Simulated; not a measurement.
Input (PBE0/def2-TZVP):

Input:
```yaml
crystal:
  periodic: [false, false, false]
  atoms:
    - {symbol: Ga, position_ang: [0.30374815, 0.11982264, 0.09043944]}
    - {symbol: F, position_ang: [-0.68066706, 0.93279515, -1.13588949]}
    - {symbol: F, position_ang: [-0.36557658, -1.34551759, 0.82437587]}
basis:
  gaussian:
    orbitals: def2-TZVP
hamiltonian:
  xc: {name: PBE0}
magnetization: {spin_polarized: true, initial_magnetization: 1}
relax: {f_tol: 0.003, max_steps: 100}
```

End of the output:

```
mean field evaluation 1: about -57798.2351 eV, gradient 4.0e1 eV
mean field evaluation 2: about -57778.3547 eV, gradient 9.1e1 eV
mean field evaluation 4: about -57803.1972 eV, gradient 1.7e0 eV
mean field evaluation 8: about -57803.4144 eV, gradient 3.7e-2 eV
mean field evaluation 16: about -57803.4144 eV, gradient 1.6e-5 eV
mean field -57803.41444331 eV, -2124.2363002301 hartree, gradient 1.6e-5 eV, S^2 0.752534; 0 other end points of the search recorded, 0 dependent functions left out
the calculation of the forces begins
reference -57803.41446666 eV, -2124.2363010882 hartree; 25, 24 occupied and 85, 86 virtual orbitals, 725 factors
relax step   1: F+E_penalty+E_count = -57803.41444331 eV  Δ(F+E_penalty+E_count) = +0.000e0 eV  max|allowed force component| = 3.004e-1 eV/Å  Δτ_max = 0.0000 Å  (30 SCF iters, accepted)
these checks for a lower state are left out or cut short: starts, cluster_reference, orbital_swaps, neighbouring_geometries, increment
integrals: 0.03 GiB planned
725 factors; their error is unknown
mean field: 0.46 GiB planned
mean field -57803.41797699 eV, -2124.2364300903 hartree, gradient 2.6e-5 eV, S^2 0.752473; 0 other end points of the search recorded, 0 dependent functions left out
the calculation of the forces begins
reference -57803.41800037 eV, -2124.2364309496 hartree; 25, 24 occupied and 85, 86 virtual orbitals, 725 factors
relax step   2: F+E_penalty+E_count = -57803.41797699 eV  Δ(F+E_penalty+E_count) = -3.534e-3 eV  max|allowed force component| = 1.547e-1 eV/Å  Δτ_max = 0.0071 Å  (31 SCF iters, accepted)
these checks for a lower state are left out or cut short: starts, cluster_reference, orbital_swaps, neighbouring_geometries, increment
integrals: 0.03 GiB planned
725 factors; their error is unknown
mean field: 0.46 GiB planned
mean field evaluation 32: about -57803.4192 eV, gradient 2.6e-5 eV
mean field -57803.41924161 eV, -2124.2364765642 hartree, gradient 2.6e-5 eV, S^2 0.752411; 0 other end points of the search recorded, 0 dependent functions left out
the calculation of the forces begins
reference -57803.41926502 eV, -2124.2364774246 hartree; 25, 24 occupied and 85, 86 virtual orbitals, 725 factors
relax step   3: F+E_penalty+E_count = -57803.41924161 eV  Δ(F+E_penalty+E_count) = -1.265e-3 eV  max|allowed force component| = 6.599e-3 eV/Å  Δτ_max = 0.0078 Å  (30 SCF iters, accepted)
these checks for a lower state are left out or cut short: starts, cluster_reference, orbital_swaps, neighbouring_geometries, increment
integrals: 0.03 GiB planned
725 factors; their error is unknown
mean field: 0.46 GiB planned
mean field -57803.41924185 eV, -2124.2364765731 hartree, gradient 4.5e-5 eV, S^2 0.752412; 0 other end points of the search recorded, 0 dependent functions left out
the calculation of the forces begins
reference -57803.41926525 eV, -2124.2364774332 hartree; 25, 24 occupied and 85, 86 virtual orbitals, 725 factors
relax step   4: F+E_penalty+E_count = -57803.41924185 eV  Δ(F+E_penalty+E_count) = -2.408e-7 eV  max|allowed force component| = 2.968e-3 eV/Å  Δτ_max = 0.0010 Å  (23 SCF iters, accepted)
integrals: 0.03 GiB planned
725 factors; their error is unknown
mean field: 0.46 GiB planned
mean field -57803.41924185 eV, -2124.2364765731 hartree, gradient 4.5e-5 eV, S^2 0.752412; 1 other end points of the search recorded, 0 dependent functions left out
the calculation of the forces begins
reference -57803.41926525 eV, -2124.2364774332 hartree; 25, 24 occupied and 85, 86 virtual orbitals, 725 factors
Total energy: -57803.41926525 eV, -2124.2364774332 hartree
Atom 0 at     0.302871     0.119477     0.090178 Å, force    -0.002968    -0.001171    -0.000884 eV/Å
Atom 1 at    -0.678611     0.921273    -1.125696 Å, force     0.001445     0.000867     0.000200 eV/Å
Atom 2 at    -0.366756    -1.333649     0.814444 Å, force     0.001523     0.000304     0.000684 eV/Å
Dipole moment:     0.455639     0.179741     0.135664 e Å
```

It need not be the lowest isomer of its formula.
